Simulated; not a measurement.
Charge is removed step by step from the 5p down level of Tl+, starting from [Kr] 4d10 4f14 5s2 5p(up 3, down 3) 5d10 6s2. Calculated with a radial shooting solver on a logarithmic mesh with Libxc functionals: scalar-relativistic Kohn-Sham, PBE, spin-polarised, spherical densities, point nucleus. At the starting occupation the eigenvalue is -83.389 eV. Estimate the energy to remove one whole electron from this level, the eigenvalue at the end, and how far E(n) bends from a straight line.

Answer. Delta-SCF 90.921 eV; final eigenvalue -98.883 eV; the deviation from the straight line is -1.937 eV at 0.5 electron removed, the largest on the grid computed. Slater's transition state (half an electron removed) gives 90.963 eV. Integrating minus the eigenvalue over the occupation (Janak's theorem) gives 91.021 eV. In this scalar-relativistic scheme the density is built from large components alone, so the theorem holds only approximately. The mean slope of the eigenvalue, de/dn, is 15.5 eV per electron.

Time and hardware: 11 timed runs behind this took 0.35 s of wall time each, on one thread (processor not recorded).
